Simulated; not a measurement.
Harmonic frequencies (cm⁻¹) at PBE0-D4/def2-TZVP from the program: 244, 484, 550, 667, 913, 936, 1002, 1054, 1068, 1224, 1453, 2590, 2679, 3139, 3222.

Question: Which molecule is it?
A. `ClBCCl`
B. `[NH2][AlH][SeH]`
C. `BCI`
D. `[SiH3][AlH][Br]`

Answer: C.

Wall times of runs on species here: PBE0-D4/def2-TZVP vibrational analysis (4 runs), 66 to 98 s each. They ran on 2 threads of various AMD EPYC and Arm Neoverse processors. Shared hosts; development build.
